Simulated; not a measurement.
Values are calculated unless marked as measured or tabulated.
Correlation energies from several functionals, in hartree. Species: Mo+ [Kr] 4d5; Rf4+ [Rn] 5f14. Level of theory: non-relativistic Kohn-Sham, exchange-only LDA, spin-polarised, spherical densities, point nucleus (a radial shooting solver on a logarithmic mesh with Libxc functionals). Every spin shell is full or empty, so the densities are truly spherical. Functionals are evaluated on that one density, not self-consistently.

| functional | Mo+ | Rf4+ |
|---|---|---|
| PW92 | -3.7940 | -11.042 |
| VWN5 | -3.8116 | -11.085 |
| PZ | -3.7868 | -11.056 |
| PBE | -2.0688 | -6.6505 |
| LYP | -1.9958 | -5.6488 |
| PW91 | -2.2422 | -7.1152 |
| AM05 | -3.5231 | -10.469 |
| TPSS | -2.0675 | -6.6471 |
| revTPSS | -2.0942 | -6.6902 |
| r2SCAN | -2.0849 | -6.7079 |
| B95 | -2.4956 | -8.3538 |

Of two timed runs behind this, the shorter took 0.28 s of wall time and the longer 0.47 s, on one thread (processor not recorded).
